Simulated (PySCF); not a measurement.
Zero-point energy (kcal/mol) of eight silicon and germanium compounds: PBE-D3(BJ) beside PBE0-D3(BJ), computed with PySCF for isolated molecules in the bases named; differences from unrounded values. The eight are the first of their class met in an unordered collection, after screening for sound electronic states; none was chosen by its value. Each level has its own optimised geometry.

```
molecule                                                                     basis  PBE0-D3(BJ)  PBE-D3(BJ)  difference
------------------------------------------------------------------------  --------  -----------  ----------  ----------
Si(Cl)3(OH) (Cl₃HOSi), SMILES Cl[Si](Cl)(Cl)O                             def2-SVP        12.41       11.94       -0.46
CH7FO2Si2, SMILES O[SiH2][C@@H](O)[SiH2]F                                 def2-SVP        52.78       50.80       -1.98
C₂H₃ClF₂Si, SMILES F[SiH](F)/C=C\Cl                                       def2-SVP        30.67       29.55       -1.12
C₃H₉FOSi, SMILES CCOC[SiH2]F                                              def2-SVP        74.52       71.96       -2.56
C2H7BO2Si, SMILES [SiH3]/C=C/B(O)O                                        def2-SVP        57.92       55.91       -2.01
CH₇GeNOSi, SMILES [OH][Ge@@H]1[CH2]N[SiH2]1                               def2-SVP        51.71       49.70       -2.01
GeH6O3Si, SMILES O[Si](O)(O)[GeH3]                                        def2-SVP        41.83       40.26       -1.57
[(E)-2-germylethenyl]germane (C2H8Ge2), SMILES [CH](=[CH]\[GeH3])/[GeH3]  def2-SVP        49.53       47.74       -1.79
```

PBE-D3(BJ) lies below PBE0-D3(BJ) in 8 and above it in 0 of the eight; the mean signed difference is -1.69 and the largest -2.56 kcal/mol.
